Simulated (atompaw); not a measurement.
**Pseudopotential generation for beryllium: PAW (atompaw), PBEsol, scalar-relativistic.**

atompaw 4.2.0.5 input, output lines left out:

```
Be 4
GGA-PBESOL scalarrelativistic loggrid 1500 logderivrange -10 5 376
2 2 0 0 0 0
2 0 1.5
2 1 0.5
0 0 0
v
v
v
2
3.00 2.70 2.65 1.70
n
y
0.25
n
y
0.4
y
1.3
n
modrrkj vanderbiltortho gaussian
3 -0.5 ultrasoft
0.45
0.70
3.00
3.00
3.00
3.00
```

All-electron outer shells of the reference configuration (PBEsol, scalar-relativistic, ld1.x):

```tsv
shell	level (eV)	outermost node (bohr)	outermost maximum (bohr)
1s	-106.20	–	0.27
2s	-5.85	0.60	2.04
2p	-2.25	–	2.28
```

Question: Does this generation succeed?

Answer: No. atompaw 4.2.0.5 stopped with "atompaw: The overlap operator has at least one negative eigenvalue!": the overlap operator built from these waves and projectors is not positive definite.

The atompaw run behind this lasted 0.25 s of wall time on one thread (processor not recorded).
